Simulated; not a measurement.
Nudged elastic band run: CH$_{10}$OSi$_{2}$

Input:

```yaml
crystal:
  periodic: [false, false, false]
  atoms:
    - { symbol: Si, position_ang: [-0.765826, -0.737163, 0.962045] }
    - { symbol: O, position_ang: [-0.152243, -2.064763, 0.165492] }
    - { symbol: H, position_ang: [-1.531432, 0.008236, -0.093451] }
    - { symbol: H, position_ang: [-1.729124, -1.147122, 2.049722] }
    - { symbol: C, position_ang: [0.536999, 0.360156, 1.713499] }
    - { symbol: H, position_ang: [0.521156, -0.502511, -1.771315] }
    - { symbol: Si, position_ang: [0.172827, 0.882453, -2.228234] }
    - { symbol: H, position_ang: [0.353844, -2.686784, 0.721506] }
    - { symbol: H, position_ang: [0.053966, 1.243804, 2.172951] }
    - { symbol: H, position_ang: [1.114624, -0.150281, 2.505637] }
    - { symbol: H, position_ang: [1.242698, 0.720452, 0.943226] }
    - { symbol: H, position_ang: [1.031179, 1.269566, -3.398449] }
    - { symbol: H, position_ang: [-1.269206, 0.948185, -2.631529] }
    - { symbol: H, position_ang: [0.420441, 1.855874, -1.111199] }
basis:
  gaussian: { orbitals: "6-31G*" }
hamiltonian:
  xc: lda
neb:
  order_check: false
  images: 5
  f_tol: 0.05
  max_iterations: 60
  final_atoms:
    - { symbol: Si, position_ang: [-0.95707897, 0.37790185, 0.51075896] }
    - { symbol: O, position_ang: [1.22228259, -2.02793714, -0.11689977] }
    - { symbol: H, position_ang: [-2.01963861, 1.38688355, 0.86653914] }
    - { symbol: H, position_ang: [-1.63827595, -0.9688861, 0.51638332] }
    - { symbol: C, position_ang: [0.48085076, 0.40559961, 1.70075781] }
    - { symbol: H, position_ang: [1.10094126, -1.51348626, -0.94549532] }
    - { symbol: Si, position_ang: [-0.33673287, 0.83415672, -1.68765774] }
    - { symbol: H, position_ang: [0.35172863, -2.45559477, 0.01698916] }
    - { symbol: H, position_ang: [0.14018597, 0.23249889, 2.73711047] }
    - { symbol: H, position_ang: [1.15896048, -0.41496863, 1.39364591] }
    - { symbol: H, position_ang: [1.02048128, 1.3679627, 1.66484312] }
    - { symbol: H, position_ang: [0.63307814, -0.202537, -2.21075466] }
    - { symbol: H, position_ang: [-1.51270173, 0.8173555, -2.62339352] }
    - { symbol: H, position_ang: [0.35582201, 2.16115307, -1.82292587] }
  initial_path:
    images:
      - { positions_ang: [[-0.765826, -0.737163, 0.962045], [-0.152243, -2.064763, 0.165492], [-1.531432, 0.008236, -0.093451], [-1.729124, -1.147122, 2.049722], [0.536999, 0.360156, 1.713499], [0.521156, -0.502511, -1.771315], [0.172827, 0.882453, -2.228234], [0.353844, -2.686784, 0.721506], [0.053966, 1.243804, 2.172951], [1.114624, -0.150281, 2.505637], [1.242698, 0.720452, 0.943226], [1.031179, 1.269566, -3.398449], [-1.269206, 0.948185, -2.631529], [0.420441, 1.855874, -1.111199]] }
      - { positions_ang: [[-0.78174171, -0.57731383, 0.81532653], [-0.02674244, -2.00321327, 0.03500432], [-1.64803973, 0.2553116, 0.04347196], [-1.681578, -1.18321272, 1.79417139], [0.53683084, 0.38896728, 1.69456605], [0.51720382, -0.66393059, -1.54660703], [0.10668883, 0.81297205, -2.07677638], [0.46264053, -2.65676136, 0.55860039], [0.07361311, 1.23132813, 2.21682578], [1.06019195, -0.20938061, 2.43513322], [1.28100169, 0.780709, 0.99907036], [0.99187398, 1.00946256, -3.23259077], [-1.28767636, 0.90786535, -2.56747128], [0.39563649, 1.90729842, -1.16882353]] }
      - { positions_ang: [[-0.79765742, -0.41746467, 0.66860805], [0.09875813, -1.94166355, -0.09548337], [-1.76464746, 0.50238721, 0.18039493], [-1.63403199, -1.21930343, 1.53862078], [0.53666269, 0.41777856, 1.6756331], [0.51325163, -0.82535019, -1.32189906], [0.04055065, 0.74349109, -1.92531876], [0.57143707, -2.62673871, 0.39569477], [0.09326022, 1.21885225, 2.26070055], [1.0057599, -0.26848022, 2.36462944], [1.31930538, 0.84096599, 1.05491472], [0.95256895, 0.74935913, -3.06673254], [-1.30614672, 0.8675457, -2.50341357], [0.37083198, 1.95872283, -1.22644805]] }
      - { positions_ang: [[-0.81357313, -0.2576155, 0.52188958], [0.22425869, -1.88011382, -0.22597105], [-1.88125519, 0.74946281, 0.31731789], [-1.58648599, -1.25539415, 1.28307017], [0.53649453, 0.44658985, 1.65670015], [0.50929945, -0.98676978, -1.09719109], [-0.02558752, 0.67401014, -1.77386114], [0.6802336, -2.59671607, 0.23278916], [0.11290732, 1.20637638, 2.30457533], [0.95132786, -0.32757982, 2.29412567], [1.35760907, 0.90122299, 1.11075908], [0.91326393, 0.48925569, -2.90087431], [-1.32461709, 0.82722605, -2.43935585], [0.34602747, 2.01014725, -1.28407258]] }
      - { positions_ang: [[-0.86140841, -0.04577639, 0.51817937], [0.55693333, -1.92938826, -0.18961396], [-1.927383, 0.96193639, 0.50039164], [-1.60374931, -1.15989147, 1.02750789], [0.5179466, 0.43292643, 1.67138604], [0.70651338, -1.16234194, -1.04662583], [-0.12930264, 0.72739233, -1.74512667], [0.57073195, -2.54967563, 0.16085582], [0.12200021, 0.88175055, 2.44875371], [1.02053873, -0.35670942, 1.99396575], [1.24523314, 1.05680289, 1.29545376], [0.81986867, 0.25865813, -2.67083443], [-1.38731197, 0.82393587, -2.50070174], [0.34929231, 2.06048252, -1.46369034]] }
      - { positions_ang: [[-0.90924369, 0.16606273, 0.51446916], [0.88960796, -1.9786627, -0.15325686], [-1.9735108, 1.17440997, 0.68346539], [-1.62101263, -1.06438878, 0.7719456], [0.49939868, 0.41926302, 1.68607192], [0.90372732, -1.3379141, -0.99606058], [-0.23301775, 0.78077452, -1.71639221], [0.46123029, -2.5026352, 0.08892249], [0.13109309, 0.55712472, 2.59293209], [1.08974961, -0.38583903, 1.69380583], [1.13285721, 1.21238279, 1.48014844], [0.72647341, 0.02806057, -2.44079455], [-1.45000685, 0.82064568, -2.56204763], [0.35255716, 2.1108178, -1.64330811]] }
      - { positions_ang: [[-0.95707897, 0.37790185, 0.51075896], [1.22228259, -2.02793714, -0.11689977], [-2.01963861, 1.38688355, 0.86653914], [-1.63827595, -0.9688861, 0.51638332], [0.48085076, 0.40559961, 1.70075781], [1.10094126, -1.51348626, -0.94549532], [-0.33673287, 0.83415672, -1.68765774], [0.35172863, -2.45559477, 0.01698916], [0.14018597, 0.23249889, 2.73711047], [1.15896048, -0.41496863, 1.39364591], [1.02048128, 1.3679627, 1.66484312], [0.63307814, -0.202537, -2.21075466], [-1.51270173, 0.8173555, -2.62339352], [0.35582201, 2.16115307, -1.82292587]] }
```

Command:

```bash
$ dft run input.yaml --threads 2 --pin off --max-ram 3072MiB --backend cpu --events-out ev --progress --plain --runs-dir out
```

Output, in part (warnings, iteration lines, the closing report on the highest movable image, with atoms numbered from 0):

```
NEB end point (image 0): max|allowed force component| = 2.420e-2 eV/Å (the criterion of neb.relax_end_points is 1.000e-2)
NEB end point (image 6): max|allowed force component| = 1.787e-2 eV/Å (the criterion of neb.relax_end_points is 1.000e-2)
NEB iter   1: max|band force component| = 3.453e1 eV/Å  barrier→ = 6.9644 eV  barrier← = 6.3414 eV  Δτ_max = 0.2000 Å  (185 SCF iters)
NEB iter   2: max|band force component| = 2.543e0 eV/Å  barrier→ = 2.2330 eV  barrier← = 1.6100 eV  Δτ_max = 0.2000 Å  (147 SCF iters)
NEB iter   3: max|band force component| = 2.042e0 eV/Å  barrier→ = 1.9387 eV  barrier← = 1.3157 eV  Δτ_max = 0.1975 Å  (142 SCF iters)
NEB iter   4: max|band force component| = 3.318e0 eV/Å  barrier→ = 1.6640 eV  barrier← = 1.0410 eV  Δτ_max = 0.1048 Å  (137 SCF iters)
NEB iter   5: max|band force component| = 2.407e0 eV/Å  barrier→ = 1.5239 eV  barrier← = 0.9009 eV  Δτ_max = 0.1006 Å  (133 SCF iters)
NEB iter   6: max|band force component| = 1.084e0 eV/Å  barrier→ = 1.5266 eV  barrier← = 0.9035 eV  Δτ_max = 0.1871 Å  (133 SCF iters)
NEB iter   7: max|band force component| = 9.059e-1 eV/Å  barrier→ = 1.5428 eV  barrier← = 0.9197 eV  Δτ_max = 0.2000 Å  (143 SCF iters)
NEB iter   8: max|band force component| = 5.793e-1 eV/Å  barrier→ = 1.6787 eV  barrier← = 1.0556 eV  Δτ_max = 0.2000 Å  (149 SCF iters)
NEB iter   9: max|band force component| = 5.880e-1 eV/Å  barrier→ = 1.6700 eV  barrier← = 1.0470 eV  CI = image 3  Δτ_max = 0.1972 Å  (140 SCF iters)
NEB iter  10: max|band force component| = 6.542e-1 eV/Å  barrier→ = 1.7292 eV  barrier← = 1.1062 eV  CI = image 3  Δτ_max = 0.2000 Å  (136 SCF iters)
NEB iter  11: max|band force component| = 6.664e-1 eV/Å  barrier→ = 1.8797 eV  barrier← = 1.2567 eV  CI = image 3  Δτ_max = 0.2000 Å  (134 SCF iters)
NEB iter  12: max|band force component| = 6.236e-1 eV/Å  barrier→ = 1.9543 eV  barrier← = 1.3313 eV  CI = image 3  Δτ_max = 0.1216 Å  (136 SCF iters)
NEB iter  13: max|band force component| = 3.428e-1 eV/Å  barrier→ = 1.9403 eV  barrier← = 1.3173 eV  CI = image 3  Δτ_max = 0.0599 Å  (136 SCF iters)
NEB iter  14: max|band force component| = 1.607e-1 eV/Å  barrier→ = 1.9258 eV  barrier← = 1.3028 eV  CI = image 3  Δτ_max = 0.0623 Å  (136 SCF iters)
NEB iter  15: max|band force component| = 1.124e-1 eV/Å  barrier→ = 1.9164 eV  barrier← = 1.2933 eV  CI = image 3  Δτ_max = 0.0833 Å  (137 SCF iters)
NEB iter  16: max|band force component| = 1.307e-1 eV/Å  barrier→ = 1.9093 eV  barrier← = 1.2862 eV  CI = image 3  Δτ_max = 0.0417 Å  (135 SCF iters)
NEB iter  17: max|band force component| = 1.487e-1 eV/Å  barrier→ = 1.9031 eV  barrier← = 1.2800 eV  CI = image 3  Δτ_max = 0.0417 Å  (137 SCF iters)
NEB iter  18: max|band force component| = 1.579e-1 eV/Å  barrier→ = 1.8972 eV  barrier← = 1.2741 eV  CI = image 3  Δτ_max = 0.0417 Å  (135 SCF iters)
NEB iter  19: max|band force component| = 1.131e-1 eV/Å  barrier→ = 1.8920 eV  barrier← = 1.2690 eV  CI = image 3  Δτ_max = 0.0835 Å  (135 SCF iters)
NEB iter  20: max|band force component| = 8.714e-2 eV/Å  barrier→ = 1.8825 eV  barrier← = 1.2595 eV  CI = image 3  Δτ_max = 0.0835 Å  (133 SCF iters)
NEB iter  21: max|band force component| = 8.531e-2 eV/Å  barrier→ = 1.8741 eV  barrier← = 1.2511 eV  CI = image 3  Δτ_max = 0.0417 Å  (134 SCF iters)
NEB iter  22: max|band force component| = 8.764e-2 eV/Å  barrier→ = 1.8698 eV  barrier← = 1.2468 eV  CI = image 3  Δτ_max = 0.0209 Å  (134 SCF iters)
NEB iter  23: max|band force component| = 8.528e-2 eV/Å  barrier→ = 1.8678 eV  barrier← = 1.2448 eV  CI = image 3  Δτ_max = 0.0209 Å  (140 SCF iters)
NEB iter  24: max|band force component| = 8.493e-2 eV/Å  barrier→ = 1.8657 eV  barrier← = 1.2427 eV  CI = image 3  Δτ_max = 0.0208 Å  (138 SCF iters)
NEB iter  25: max|band force component| = 8.614e-2 eV/Å  barrier→ = 1.8638 eV  barrier← = 1.2407 eV  CI = image 3  Δτ_max = 0.0417 Å  (136 SCF iters)
NEB iter  26: max|band force component| = 8.681e-2 eV/Å  barrier→ = 1.8598 eV  barrier← = 1.2367 eV  CI = image 3  Δτ_max = 0.0834 Å  (134 SCF iters)
NEB iter  27: max|band force component| = 1.195e-1 eV/Å  barrier→ = 1.8538 eV  barrier← = 1.2307 eV  CI = image 3  Δτ_max = 0.0417 Å  (133 SCF iters)
NEB iter  28: max|band force component| = 9.799e-2 eV/Å  barrier→ = 1.8502 eV  barrier← = 1.2271 eV  CI = image 3  Δτ_max = 0.0417 Å  (132 SCF iters)
NEB iter  29: max|band force component| = 9.901e-2 eV/Å  barrier→ = 1.8477 eV  barrier← = 1.2246 eV  CI = image 3  Δτ_max = 0.0834 Å  (133 SCF iters)
NEB iter  30: max|band force component| = 9.649e-2 eV/Å  barrier→ = 1.8437 eV  barrier← = 1.2206 eV  CI = image 3  Δτ_max = 0.0996 Å  (131 SCF iters)
NEB iter  31: max|band force component| = 7.651e-2 eV/Å  barrier→ = 1.8415 eV  barrier← = 1.2185 eV  CI = image 3  Δτ_max = 0.0506 Å  (132 SCF iters)
NEB iter  32: max|band force component| = 6.012e-2 eV/Å  barrier→ = 1.8404 eV  barrier← = 1.2173 eV  CI = image 3  Δτ_max = 0.0466 Å  (132 SCF iters)
NEB iter  33: max|band force component| = 6.675e-2 eV/Å  barrier→ = 1.8400 eV  barrier← = 1.2170 eV  CI = image 3  Δτ_max = 0.0233 Å  (133 SCF iters)
NEB iter  34: max|band force component| = 4.300e-2 eV/Å  barrier→ = 1.8396 eV  barrier← = 1.2166 eV  CI = image 3  Δτ_max = 0.0000 Å  (264 SCF iters)
Total energy: -18909.25607435 eV, -694.9023435783 hartree
Atom 0 at    -0.747242    -0.322755     0.620916 Å, force     0.008989     0.000870    -0.014308 eV/Å
Atom 1 at    -0.274352    -1.874284    -0.321496 Å, force    -0.018159     0.016727     0.018357 eV/Å
Atom 2 at    -1.949700     0.472748     0.194140 Å, force    -0.007042     0.000699     0.011193 eV/Å
Atom 3 at    -1.350162    -1.264720     1.655631 Å, force     0.001840     0.000167    -0.004348 eV/Å
Atom 4 at     0.587023     0.574743     1.577699 Å, force    -0.019249    -0.022094    -0.003247 eV/Å
Atom 5 at     0.276677    -1.304121    -1.040837 Å, force     0.012492    -0.005304    -0.007032 eV/Å
Atom 6 at     0.126793     0.674012    -1.743668 Å, force     0.007100    -0.009501     0.000903 eV/Å
Atom 7 at     0.180268    -2.607900     0.172903 Å, force     0.004571     0.004405    -0.004187 eV/Å
Atom 8 at     0.240369     0.752635     2.612736 Å, force     0.006500     0.006335    -0.000800 eV/Å
Atom 9 at     1.500548    -0.045834     1.635807 Å, force     0.001987     0.003652    -0.000684 eV/Å
Atom 10 at     0.858169     1.531217     1.100190 Å, force     0.003402     0.005181     0.001890 eV/Å
Atom 11 at     1.376277     0.616190    -2.603009 Å, force     0.000041     0.003540    -0.001948 eV/Å
Atom 12 at    -1.013744     0.743324    -2.730893 Å, force    -0.000010    -0.001827    -0.000901 eV/Å
Atom 13 at     0.188980     2.054848    -1.130218 Å, force    -0.002462    -0.002853     0.005113 eV/Å
Dipole moment:     0.298015    -0.607583     0.484473 e Å
```

It converged. Neighbouring images differ by up to 1.5 eV, so the band resolves the path poorly. A vibrational analysis at the climbing image gives one clearly imaginary mode, 433i cm⁻¹: a first-order saddle point. The orbitals stay closed-shell, which can raise the energy where a bond breaks towards radicals; this wasn't checked here.

Final band (atoms are numbered from 1 in the order of the input):

```json
{"image": "0", "path coordinate (Å)": "0.00", "energy (eV)": "0.00", "Si1–O2 (Å)": "1.67", "H6–Si7 (Å)": "1.50", "Si1–Si7 (Å)": "3.70"}
{"image": "1", "path coordinate (Å)": "1.07", "energy (eV)": "0.03", "Si1–O2 (Å)": "1.67", "H6–Si7 (Å)": "1.50", "Si1–Si7 (Å)": "3.71"}
{"image": "2", "path coordinate (Å)": "2.15", "energy (eV)": "0.33", "Si1–O2 (Å)": "1.68", "H6–Si7 (Å)": "1.52", "Si1–Si7 (Å)": "3.27"}
{"image": "3", "path coordinate (Å)": "3.22", "energy (eV)": "1.84", "Si1–O2 (Å)": "1.88", "H6–Si7 (Å)": "2.10", "Si1–Si7 (Å)": "2.71"}
{"image": "4", "path coordinate (Å)": "4.47", "energy (eV)": "1.23", "Si1–O2 (Å)": "2.39", "H6–Si7 (Å)": "2.59", "Si1–Si7 (Å)": "2.37"}
{"image": "5", "path coordinate (Å)": "5.71", "energy (eV)": "0.72", "Si1–O2 (Å)": "2.79", "H6–Si7 (Å)": "2.78", "Si1–Si7 (Å)": "2.33"}
{"image": "6", "path coordinate (Å)": "6.96", "energy (eV)": "0.62", "Si1–O2 (Å)": "3.31", "H6–Si7 (Å)": "2.85", "Si1–Si7 (Å)": "2.33"}
```

Time of the run: 2.3 min on 2 threads of INTEL(R) XEON(R) PLATINUM 8581C CPU @ 2.10GHz (Emerald Rapids), with other jobs on the host, peak memory 0.15 GiB.
